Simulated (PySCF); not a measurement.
## UHF on Pa⁶⁵⁺ (protactinium, charge +65)

Configuration: [Ar] 3d8, high-spin 3F determinant. Computed with PySCF 2.14 in an even-tempered Gaussian basis (16 s from 20 bohr⁻², ratio 2.5; 10 p from 26 bohr⁻², ratio 2.5; 7 d from 26 bohr⁻², ratio 2.5; 4 f from 100 bohr⁻², ratio 2.7; 3 g from 150 bohr⁻², ratio 2.7), with no relativity, point nucleus.

```json
{
 "Total energy": "-21057.794399 hartree",
 "One-electron energy": "-23753.0416 hartree",
 "Hartree (Coulomb) energy": "2957.8513 hartree",
 "Exchange energy": "-262.6041 hartree",
 "Kinetic energy": "21061.71048 hartree",
 "⟨S²⟩": "2.0001",
 "⟨L²⟩": "12.001",
 "Sum of ⟨r⟩": "2.901 bohr",
 "Sum of ⟨r²⟩": "0.4473 bohr²",
 "Density at the nucleus (Gaussians lack the cusp)": "534000 bohr⁻³",
 "Spin density at the nucleus": "-5.28 bohr⁻³"
}
```

```csv
shell,electrons,mean orbital energy (eV),spread (eV),"rms radius, mean of both spins (bohr)"
1s α,1,-103191.8,0,0.0192
1s β,1,-103191.1,0,0.0192
2s α,1,-21488.7,0,0.0749
2s β,1,-21461.7,0,0.0749
2p α,3,-20926.3,0,0.0642
2p β,3,-20901.0,0,0.0642
3s α,1,-8258.4,0,0.179
3s β,1,-8235.7,0,0.179
3p α,3,-8003.9,0,0.170
3p β,3,-7973.1,0,0.170
3d α,5,-7560.7,9.890,0.147
3d β,3,-7542.3,0,0.147
```

A non-relativistic calculation at this Z misses sizeable relativistic shifts. Spin-orbit coupling is strong in this species (close to jj coupling), so the high-spin LS determinant is a model state, not a physical level.

Spin-orbit constants ζ (cm⁻¹) from the X2C one-electron operator on these orbitals (non-relativistic here): bare nucleus, nucleus screened by l(l+1)(2l+1)/3 electrons, and screened by the Breit-Pauli mean field of the electrons.

| shell | bare | screened nucleus | mean field |
| --- | --- | --- | --- |
| 2p | 11130000 | 10890000 | 10760000 |
| 3p | 2594000 | 2537000 | 2504000 |
| 3d | 599000 | 533200 | 528000 |

To first order the Landé constant is A = -264000 cm⁻¹, so the lowest level has J = 4 and lies 98.2 eV below the centre of the term. This holds in LS coupling only, and this species is close to jj coupling.
